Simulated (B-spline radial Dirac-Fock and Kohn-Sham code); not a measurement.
## Auger decay of the L3 hole in Cm⁵⁺

System: Cm⁵⁺, configuration [Rn] 5f5, inside a Watson sphere of charge -5 and radius 2.7 Å (a model of the Madelung potential; inside it an electron's potential energy is raised by 26.7 eV).

Input of the calculation (task.json; shells as n, l, electrons):

```json
{"items": [{
  "Z": 96,
  "q": 5,
  "cfg": [[1, 0, 2], [2, 0, 2], [2, 1, 6], [3, 0, 2], [3, 1, 6], [3, 2, 10], [4, 0, 2], [4, 1, 6], [4, 2, 10], [4, 3, 14], [5, 0, 2], [5, 1, 6], [5, 2, 10], [5, 3, 5], [6, 0, 2], [6, 1, 6]],
  "A": 247,
  "rrms": 5.8153,
  "watson": [-5, 2.7],
  "do": ["binding", "quiet", "decay"],
  "holes": ["K", "L1", "L2", "L3", "M1", "M2", "M3", "M4", "M5", "N1", "N2", "N3", "N4", "N5", "N6", "N7"]
}]}
```

Launch: `python xray_run.py task.json out`

The computed values come from a radial finite-basis atomic code: independent-particle radiative and Coulomb Auger rates from relativistic LDA hole-state orbitals, with Dirac-Fock energies. Kinetic energies are configuration averages from the vacuum level; the two-hole energies are estimated from single-hole states.

```
transition  kinetic energy (eV)  width (meV)  share (%)
   L3-M1M3               7646.1          150        3.1
   L3-M2M3               8031.0          258        5.4
   L3-M3M3               9135.7          280        5.8
   L3-M3M4               9748.4          320        6.6
   L3-M3M5               9970.8          398        8.3
   L3-M4M5              10571.9          854       17.7
   L3-M5M5              10791.2          528       11.0
   L3-M4N5              13772.4          140        2.9
   L3-M5N4              13932.6          170        3.5
   L3-M5N5              13989.0          199        4.1
```

The listed channels hold 68 % of the non-radiative rate. Summed by principal shells, of 4.82 eV in all: LMM 62.4 %, LMN 27.5 %, LMO 5.5 %, LNN 2.8 %, LNO 1.1 %, LMP 0.5 %.
